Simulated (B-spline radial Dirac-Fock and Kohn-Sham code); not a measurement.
System: californium as Cf⁷⁺, configuration 1s2 2s2 2p6 3s2 3p6 3d10 4s2 4p6 4d10 4f14 5s2 5p6 5d10 5f5 6s2 6p6. The computed values come from a B-spline atomic structure program: Dirac-Hartree-Slater photoionisation with all multipoles and Dirac-Fock thresholds.

Question: Which of the sources Mg Kα (1253.6 eV), Ag Lα (2984.4 eV), Mo Kα (17479.3 eV), Ag Kα (22162.9 eV) can ionise the 4d3/2 level, and how does the cross section change among them?

Answer: The computed threshold is 1118.0 eV, so all of them can. Cross sections: Mg Kα 193 kb, Ag Lα 59.9 kb, Mo Kα 0.628 kb, Ag Kα 0.295 kb. From the first to the last it falls by a factor of 650.
